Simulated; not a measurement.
The cluster Ge2C4, relaxed as a singlet with RKS r2SCAN-D4/def2-SVP, starting from the GFN1-xTB geometry. Force threshold 0.02 eV/Å.

The restricted singlet is unstable towards broken spin symmetry in Hartree–Fock (as tested in another run); at r2SCAN-D4/def2-SVP this wasn't settled. The structure comes from a short search, and lower isomers may exist.

Start:

Cartesian coordinates in Å:
```
Ge 0.370 -1.888 0.334
Ge -0.369 1.890 -0.332
C 0.871 0.586 -1.048
C -0.752 0.649 1.105
C -0.876 -0.586 1.046
C 0.756 -0.651 -1.106
```

```json
{"step": "1", "energy (eV)": "-117157.7679", "largest force component (eV/Å)": "0.866", "SCF passes": "20"}
{"step": "2", "energy (eV)": "-117157.9316", "largest force component (eV/Å)": "0.402", "SCF passes": "22"}
{"step": "3 (rejected)", "energy (eV)": "-117157.9263", "largest force component (eV/Å)": "0.673", "SCF passes": "25"}
{"step": "4", "energy (eV)": "-117157.9767", "largest force component (eV/Å)": "0.091", "SCF passes": "20"}
{"step": "5", "energy (eV)": "-117157.9794", "largest force component (eV/Å)": "0.306", "SCF passes": "21"}
{"step": "6", "energy (eV)": "-117157.9813", "largest force component (eV/Å)": "0.025", "SCF passes": "23"}
{"step": "7", "energy (eV)": "-117157.9814", "largest force component (eV/Å)": "0.012", "SCF passes": "23"}
```

Force components are those of the run's own axes.

End:

```xyz
6

Ge    0.402   -1.799    0.355
Ge   -0.400    1.802   -0.354
C     0.988    0.575   -1.039
C    -0.715    0.642    1.213
C    -0.991   -0.577    1.040
C     0.715   -0.644   -1.216
```

By distances, no bond broke or formed. The bond that changes most is Ge2–C3, from 1.94 to 1.98 Å (atoms count from 1).

No frequencies were taken in this run, so the end may be a saddle point.

Run time 14 s (4 threads of Arm Neoverse V2 on a shared host).
